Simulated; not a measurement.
The numbers below are computed, except where a source is named.
The nuclear charge of neutral flerovium is varied continuously with 114 electrons held in [Rn] 5f14 6d10 7s2 7p2 (a fixed model configuration). Code: a radial shooting solver on a logarithmic mesh with Libxc functionals. Model: scalar-relativistic Kohn-Sham, PBEsol, spin-polarised, spherical densities, finite nucleus; open shells are filled with parallel spins first (spin-orbit coupling, left out, can overturn this in heavy ions); Fermi nuclear charge, rms radius 6.1 fm (estimated from 0.836 A^(1/3) + 0.57 fm). By the Hellmann-Feynman theorem dE/dZ = E(electron-nucleus)/Z, the electronic potential at the nucleus (averaged over a nucleus of fixed radius). The scalar-relativistic energy here is not variational (the density holds large components alone), so the two differ by a part that grows with Z.

Z       E (hartree)  E(electron-nucleus)/Z (hartree)  HOMO  e(HOMO) (eV)  <r> HOMO (bohr)
113.75  -48924.7348                         -1153.57    7p        -2.091            3.770
114     -49219.9469                         -1159.02    7p        -3.665            3.531
114.25  -49516.5861                         -1164.50    7p        -5.389            3.349
114.5   -49814.6605                         -1170.02    7p        -7.239            3.202
114.75  -50114.1783                         -1175.56    7p        -9.200            3.079
115     -50415.1482                         -1181.14    7p       -11.261            2.974

The central difference of E at Z = 114 is -1183.703 hartree, to compare with the third column; the second derivative is -22.8 hartree.

Cost: 6 timed runs behind this took 0.39 to 0.46 s of wall time each (median 0.42 s), on one thread (processor not recorded).
